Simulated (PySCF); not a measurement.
Compound: C2H8AlAsO.
Atom-mapped SMILES: `[CH3:1][CH2:2][O:3][AlH:4][AsH2:5]` (hydrogens: H6, H7, H8 on C1; H9, H10 on C2; H11 on Al4; H12, H13 on As5)

Method: PBE0-D3(BJ)/def2-SVP geometry optimisation, gas phase (PySCF); density fitting, grid level 1; the optimiser is geomeTRIC in internal coordinates, started from a GFN2-xTB structure with every atom displaced at random (about 0.01 Å).

Step 0: E = -71663.1521 eV
```
atom  x, y, z in Å  |  force x, y, z in eV/Å
C1     -1.8308    1.0080   -0.3611   -0.537   0.926   0.479
C2     -1.3787    0.1327    0.7674    0.949   0.114   0.322
O3     -0.1687   -0.4635    0.4482    0.590  -0.169   0.079
Al4     1.2655   -1.2106   -0.0569   -1.222   0.223   0.169
As5     3.4111   -0.3940    0.5136    0.229   0.578   0.438
H6     -1.1232    1.8253   -0.5499    0.189   0.023   0.029
H7     -2.7945    1.4843   -0.1072    0.004  -0.072  -0.111
H8     -1.9486    0.4532   -1.2794   -0.114  -0.466  -0.587
H9     -1.2509    0.7319    1.7054   -0.213  -0.202  -0.348
H10    -2.1161   -0.6507    0.9688   -0.341  -0.181   0.120
H11     0.9838   -2.4410   -0.9633    0.116  -0.464  -0.292
H12     3.9252   -1.2188   -0.6256    0.289  -0.360  -0.405
H13     3.0395    0.7263   -0.4703    0.061   0.048   0.106
```

Step 1: E = -71663.2535 eV
```
atom  x, y, z in Å  |  force x, y, z in eV/Å
C1     -1.8443    1.0333   -0.3540    0.081  -0.077  -0.076
C2     -1.3188    0.1670    0.7746   -0.153  -0.222  -0.119
O3     -0.1199   -0.4428    0.4465   -0.194   0.112   0.037
Al4     1.1655   -1.3291   -0.1568    0.181  -0.037  -0.042
As5     3.2977   -0.3920    0.5363    0.196  -0.293  -0.264
H6     -1.1494    1.8579   -0.5662    0.056   0.050  -0.028
H7     -2.8197    1.4684   -0.0951   -0.056   0.013   0.021
H8     -1.9608    0.4402   -1.2771   -0.029   0.032   0.074
H9     -1.1903    0.7858    1.6818    0.042  -0.027   0.029
H10    -2.0741   -0.6082    1.0197    0.047   0.087   0.023
H11     0.9786   -2.6486   -1.0456   -0.061   0.156   0.131
H12     4.0301   -1.1445   -0.5946   -0.082   0.132   0.218
H13     3.0189    0.7956   -0.3797   -0.028   0.072  -0.003
```

**Question.** Estimate the geometry and energy of step 2. (The exact step hangs on the optimiser's Hessian estimate; all steps are aligned on step 1, rigid shifts and turns removed.)

**Answer.** E = -71663.2692 eV, largest force 0.166 eV/Å
```
atom  x, y, z in Å  |  force x, y, z in eV/Å
C1     -1.8897    1.0212   -0.3624    0.016   0.003   0.000
C2     -1.3672    0.1645    0.7748    0.006   0.016  -0.011
O3     -0.1329   -0.3855    0.4807    0.126   0.062   0.027
Al4     1.2011   -1.2222   -0.0974   -0.029  -0.118  -0.113
As5     3.4385   -0.4762    0.4972   -0.049   0.078   0.019
H6     -1.2156    1.8702   -0.5561    0.007  -0.015   0.003
H7     -2.8868    1.4220   -0.1234    0.002   0.007   0.001
H8     -1.9689    0.4292   -1.2877   -0.019  -0.002   0.008
H9     -1.2811    0.7774    1.6913   -0.039   0.008   0.012
H10    -2.0980   -0.6364    0.9985    0.024  -0.012  -0.010
H11     0.9498   -2.5124   -0.9889   -0.005  -0.028   0.012
H12     4.0616   -1.2350   -0.6727   -0.069  -0.018   0.004
H13     3.2027    0.7662   -0.3641    0.028   0.016   0.048
```

The energy changes by -0.0158 eV. The first-order estimate −F·Δx gives -0.0610 eV and the mean of the old and new forces, exact on a quadratic surface, -0.0162 eV. The step makes an angle of 78° with the force vector and moves no atom by more than 0.187 Å.

The cost below is that of the whole optimisation. The run took 2.3 min wall on Intel Xeon Platinum 8488C, one thread, on a shared host, and the process peaked at 0.56 GiB of memory.
